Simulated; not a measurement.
Harmonic frequencies (cm⁻¹) at PBE0-D4/def2-TZVP from the program: 35, 61, 130, 154, 237, 285, 325, 353, 362, 375, 426, 729, 800, 812, 855, 937, 977, 987, 1159, 1186, 1223, 1485, 1496, 1499, 3024, 3087, 3124, 3933, 3937, 3937.

Each molecule was computed in one conformer, which needn't be the lowest.

Problem. Which molecule is it?
A. `CO[SiH](Cl)C#N`
B. `C=C[Si](O)(O)O`
C. `N[Si](N)(O)O`
D. `CO[Si](O)(O)O`

Solution. D.

Wall times of runs on species here: PBE0-D4/def2-TZVP vibrational analysis (4 runs), 2.1 to 3.7 min each. They ran on 4 threads of Arm Neoverse V1 or Arm Neoverse V2 (where recorded). Some shared hosts; development build.
